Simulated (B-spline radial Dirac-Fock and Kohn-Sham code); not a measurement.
# Energy-loss ionisation edge N5 (4d5/2) of Fl

System: the Fl atom, configuration [Rn] 5f14 6d10 7s2 7p2 (predicted ground configuration). These are calculated numbers from a radial atomic solver; the model is the first Born approximation with generalised oscillator strengths from a Dirac-Hartree-Slater potential (longitudinal and transverse terms; continuum final states only, so no white lines or fine structure). The edge is taken at 1636.6 eV (orbital energy of the model).

Input file task.json (cfg lists n, l and occupation; rrms is the nuclear radius in fm):

```json
{"items": [{
  "Z": 114,
  "q": 0,
  "cfg": [[1, 0, 2], [2, 0, 2], [2, 1, 6], [3, 0, 2], [3, 1, 6], [3, 2, 10], [4, 0, 2], [4, 1, 6], [4, 2, 10], [4, 3, 14], [5, 0, 2], [5, 1, 6], [5, 2, 10], [5, 3, 14], [6, 0, 2], [6, 1, 6], [6, 2, 10], [7, 0, 2], [7, 1, 2]],
  "A": 290,
  "rrms": 6.1036,
  "do": "eels",
  "beams": [[60, 10], [60, 50], [60, 100], [80, 5], [80, 20], [80, 50], [100, 5], [100, 10], [100, 20], [100, 50], [120, 10], [120, 100], [200, 5], [300, 20]]
}]}
```

Run with: `python xray2_run.py task.json out`

Partial cross sections σ(β, Δ) in barn, integrated over a window Δ above the edge and up to the collection semi-angle β, for parallel illumination:

| E₀ (kV) | β (mrad) | Δ = 25 eV | Δ = 50 eV | Δ = 100 eV | Δ = 200 eV | Δ = 300 eV |
| --- | --- | --- | --- | --- | --- | --- |
| 60 | 10 | 10.1 | 26.6 | 62.2 | 122 | 170 |
| 60 | 50 | 62.6 | 165 | 456 | 942 | 1340 |
| 60 | 100 | 84.6 | 222 | 711 | 1520 | 2170 |
| 80 | 5 | 3.88 | 10.2 | 23.2 | 45.3 | 62.9 |
| 80 | 20 | 30.2 | 79.5 | 193 | 387 | 546 |
| 80 | 50 | 59.0 | 156 | 437 | 909 | 1290 |
| 100 | 5 | 4.81 | 12.6 | 28.6 | 55.8 | 77.5 |
| 100 | 10 | 14.4 | 38.0 | 88.1 | 174 | 244 |
| 100 | 20 | 31.4 | 82.8 | 202 | 407 | 575 |
| 100 | 50 | 55.8 | 147 | 419 | 875 | 1250 |
| 120 | 10 | 16.0 | 42.0 | 97.4 | 193 | 271 |
| 120 | 100 | 62.9 | 165 | 525 | 1130 | 1620 |
| 200 | 5 | ? | ? | ? | ? | ? |
| 300 | 20 | 32.7 | 86.6 | 223 | 459 | 656 |

Q: Give the row for 200 kV and 5 mrad.

A: 8.87 b for 25 eV, 23.3 b for 50 eV, 52.7 b for 100 eV, 103 b for 200 eV, 145 b for 300 eV.
